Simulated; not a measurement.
ZnMe(CCH) (C3H4Zn). Charge 0, multiplicity 3. Geometry B3LYP-D4/def2-SVP, that of the neutral singlet; atoms count from 1.

```xyz
8

Zn   -0.013   -0.014    0.027
C    -0.761   -0.844    1.613
H    -0.882   -0.108    2.425
H    -0.108   -1.650    1.983
H    -1.751   -1.280    1.403
C     0.719    0.798   -1.525
C     1.190    1.320   -2.524
H     1.605    1.779   -3.403
```

At PBE0-D4/def2-TZVP a singlet of charge 0 lies 4.80 eV below the triplet at the same geometry.

(1) Estimate the Mulliken populations from the PBE0/def2-TZVP orbitals of the program.

(2) Where does the spin sit?

(3) And the Mayer bond orders between heavy atoms (over 0.3)?

Answers

(1) 
```json
{"atom": "Zn1", "charge (e)": "0.28", "spin (α − β)": "0.26", "d electrons": "9.98"}
{"atom": "C2", "charge (e)": "-0.58", "spin (α − β)": "-0.03", "d electrons": "–"}
{"atom": "H3", "charge (e)": "0.14", "spin (α − β)": "0.00", "d electrons": "–"}
{"atom": "H4", "charge (e)": "0.14", "spin (α − β)": "0.00", "d electrons": "–"}
{"atom": "H5", "charge (e)": "0.13", "spin (α − β)": "0.00", "d electrons": "–"}
{"atom": "C6", "charge (e)": "-0.39", "spin (α − β)": "0.78", "d electrons": "–"}
{"atom": "C7", "charge (e)": "0.07", "spin (α − β)": "1.04", "d electrons": "–"}
{"atom": "H8", "charge (e)": "0.21", "spin (α − β)": "-0.05", "d electrons": "–"}
```
Mulliken values depend strongly on the basis.

(2) Summed by element: Zn 0.26, C 1.79, H -0.04, of 2 unpaired in all. Largest on single atoms: C7 1.04, C6 0.78, Zn1 0.26.

(3) Zn1–C2 1.00 (1.94 Å); Zn1–C6 1.18 (1.90 Å); C6–C7 1.20 (1.22 Å).
